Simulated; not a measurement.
Cost and result for the atomization energy of C2H9OPSi (`C[SiH](C)OP`) (14 atoms, 13 bonds).

```csv
atom,x (Å),y (Å),z (Å)
C1,-0.658,0.042,1.918
Si2,0.310,0.280,0.351
C3,1.285,-1.234,-0.120
O4,-0.805,0.633,-0.830
P5,-0.486,1.084,-2.375
H6,-1.232,0.938,2.161
H7,0.012,-0.170,2.756
H8,-1.356,-0.794,1.820
H9,1.238,1.440,0.484
H10,0.633,-2.104,-0.229
H11,1.811,-1.080,-1.066
H12,2.033,-1.463,0.644
H13,-1.412,0.232,-3.046
H14,-1.373,2.196,-2.468
```

Total charge 0; spin multiplicity 1. The geometry is a stationary point of PBE0-D4/def2-TZVP. It is one conformer, not always the lowest. Program: an electronic-structure code. All runs use 4 threads of an AMD EPYC 9R14 on a shared host. Times are those of one run each, without the atoms' runs, and a repeat can differ threefold. Electronic energies, without spin–orbit coupling; frozen cores. CCSD(T)/CBS adds CCSD(T) − MP2 in def2-TZVPP to the MP2 limit, and its time is that of the two runs behind it. T1 = 0.011. B3LYP takes the VWN-RPA correlation (the form of Gaussian; ORCA's B3LYP/G).

CCSD(T)/CBS is a level of theory with its own doubt, some kJ/mol a heavy atom from the limit and from the frozen cores, so smaller differences don't rank the functionals.

```tsv
level	functions	wall time	atomization (kJ/mol)	difference from CCSD(T)/CBS	per bond
PBE-D4/def2-TZVPP (with forces)	303	8.5 s	5056.3	30.8	2.4
r2SCAN-D4/def2-TZVPP (with forces)	303	11 s	5023.2	-2.3	-0.2
PBE0-D4/def2-TZVPP	303	15 s	5000.4	-25.1	-1.9
ωB97X-V/def2-TZVPP	303	20 s	5053.4	27.9	2.1
B3LYP-D4/def2-TZVPP (with forces)	303	21 s	5030.9	5.4	0.4
B2PLYP/def2-TZVPP	303	23 s	4965.8	-59.7	-4.6
ωB97M-V/def2-TZVPP (with forces)	303	31 s	5050.5	25.0	1.9
MP2/def2-QZVPP	581	98 s	5000.0	-25.5	-2.0
CCSD(T)/def2-TZVPP	303	9.3 min	4893.6	-131.9	-10.1
CCSD(T)/CBS(def2)	–	11 min	5025.5	0.0	0.0
```

The D4 term adds +48.7 kJ/mol with B3LYP and +26.0 kJ/mol with PBE0; it sums over pairs of atoms, weighted by their polarisabilities, and B3LYP, whose exchange is more repulsive, gets the larger term. In def2-TZVPP, CCSD(T) changes the Hartree–Fock value by +1171.2 kJ/mol (the triples alone add +57.7 kJ/mol) and MP2 changes it by +1198.6 kJ/mol; breaking electron pairs costs correlation energy, which Hartree–Fock lacks. From PBE to PBE0 (25 % exact exchange), in def2-TZVPP and without D4, the atomization energy moves by −51.5 kJ/mol: exact exchange takes away binding that semilocal exchange gives to molecules.
